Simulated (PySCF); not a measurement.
**Ions at one geometry of RaI2**

PySCF 2.14.0, RKS PBE0, Ra CRENBL with ECP78, I def2-SVP with ECP28; non-relativistic Hamiltonian with scalar-relativistic core potentials where named; density fitting; no spin-orbit coupling; singlets restricted, open shells unrestricted. The geometry is relaxed for charge 0, singlet, vacuum:

```xyz
3

Ra    0.0000    0.0000   -0.7145
I     2.9365    0.0000    0.6359
I    -2.9365    0.0000    0.6359
```

Energies count from the relaxed state; an electron taken off or put on is at rest in vacuum. Charges and spins are Mulliken's.

```tsv
state	energy (eV)	spin squared	charge on Ra1 (e)	spin on Ra1 (e)	dipole about the centre of mass (D)
charge 0, singlet, vacuum	0.00	0.00	1.13	0.00	7.76
charge +1, doublet, vacuum	8.34	0.76	1.36	-0.04	5.66
```

Problem. What does the state charge -1, doublet, vacuum give?

Solution. energy (eV) -1.33, spin squared 0.75, charge on Ra1 (e) 0.28, spin on Ra1 (e) 1.00, dipole about the centre of mass (D) 0.03.

With an electron taken off (doublet) the charges change, summed by element, by Ra +0.23 e, I +0.77 e. The vertical ionisation energy is 8.34 eV, against −ε(HOMO) = 6.65 eV of the relaxed state. The level lies 1.7 eV too high, as is usual for semilocal functionals and global hybrids, which keep a self-interaction error.

With an electron put on (doublet) the charges change, summed by element, by Ra -0.85 e, I -0.15 e. The vertical electron affinity is 1.33 eV, against −ε(LUMO) = 2.39 eV of the relaxed state. The basis has no diffuse functions, which an added electron needs.

Open shells may have lower solutions than those found.

Time and hardware: 4 timed runs behind this (inputs of 3 atoms) needed 2.6 to 28 s of wall time each, on 2 threads of Arm Neoverse N1. The hosts were shared with other jobs, which can slow a run.
